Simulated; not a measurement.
A nudged elastic band was laid between two geometries of C₂H₈O₂SSi (14 atoms, charge 0, multiplicity 1).

Level of theory: RKS B3LYP-D4/def2-SVP.

```json
{"movable images": "9", "climbing image": "yes", "spring": "5.0 eV/Å²", "optimiser": "quadratic models (default)", "start path": "IDPP", "force threshold": "0.03 eV/Å", "iteration limit": "40", "end points": "relaxed"}
```

First end point:

```xyz
14
Properties=species:S:1:pos:R:3
C -1.887 0.839 -0.709
O -0.972 0.879 0.363
Si 0.535 0.180 0.361
C 0.475 -1.662 0.105
O 1.486 0.776 -0.871
S 1.261 0.759 2.303
H -2.270 -0.183 -0.889
H -1.437 1.206 -1.650
H -2.746 1.484 -0.464
H 0.083 -1.906 -0.896
H 1.480 -2.106 0.187
H -0.173 -2.132 0.861
H 1.708 1.714 -0.814
H 2.445 0.121 2.142
```

Last end point:

```xyz
14
Properties=species:S:1:pos:R:3
C -1.778 0.777 -0.593
O -0.784 0.805 0.410
Si 0.715 0.086 0.279
C 0.597 -1.743 -0.039
O 1.586 0.708 -0.997
S 1.654 0.569 2.160
H -2.190 -0.240 -0.735
H -1.391 1.130 -1.566
H -2.604 1.439 -0.289
H 0.177 -1.941 -1.039
H 1.594 -2.209 0.006
H -0.044 -2.225 0.715
H 1.907 1.612 -0.887
H 0.545 1.202 2.606
```

**Question.** Which bonds break or form, and what moves?

**Answer.** No bond is made or broken. The dihedral C4–Si3–S6–H14 goes from 58 to -119°.

**Question.** What energy profile does the band end with?

**Answer.** The forces met the threshold. The highest image is number 4 of 0 to 10, 0.089 eV above the first end and 0.086 eV above the last; the last end lies 0.004 eV above the first. A vibrational analysis at the climbing image gives one clearly imaginary mode, 177i cm⁻¹: a first-order saddle point.

| image | path coordinate (Å) | energy (eV) | dihedral C4–Si3–S6–H14 (°) |
| --- | --- | --- | --- |
| 0 | 0.00 | 0.000 | 58 |
| 1 | 0.36 | 0.011 | 42 |
| 2 | 0.72 | 0.041 | 24 |
| 3 | 1.08 | 0.075 | 4 |
| 4 | 1.44 | 0.089 | -17 |
| 5 | 1.80 | 0.078 | -36 |
| 6 | 2.16 | 0.054 | -54 |
| 7 | 2.53 | 0.033 | -70 |
| 8 | 2.89 | 0.017 | -85 |
| 9 | 3.26 | 0.007 | -101 |
| 10 | 3.62 | 0.004 | -119 |

**Question.** What is the geometry of the highest image?

**Answer.** 
```xyz
14
Properties=species:S:1:pos:R:3
C -1.950 0.703 -0.555
O -0.960 0.795 0.446
Si 0.614 0.286 0.277
C 0.724 -1.550 -0.022
O 1.307 1.028 -1.043
S 1.621 0.869 2.094
H -2.230 -0.347 -0.763
H -1.618 1.161 -1.505
H -2.852 1.233 -0.211
H 0.254 -1.808 -0.985
H 1.773 -1.880 -0.058
H 0.204 -2.108 0.773
H 1.453 1.981 -0.999
H 1.646 -0.393 2.580
```

**Question.** What are the harmonic wavenumbers there?

**Answer.** 177i, 76, 96, 138, 148, 169, 203, 249, 259, 304, 357, 501, 673, 730, 752, 779, 824, 856, 920, 1138, 1176, 1207, 1278, 1431, 1434, 1472, 1477, 1479, 2676, 2988, 3035, 3056, 3103, 3124, 3137, 3875 cm⁻¹.

Run time: 3.8 min on 2 threads of Intel(R) Xeon(R) Platinum 8375C CPU @ 2.90GHz (Ice Lake), with other jobs on the host, peak memory 0.36 GiB.
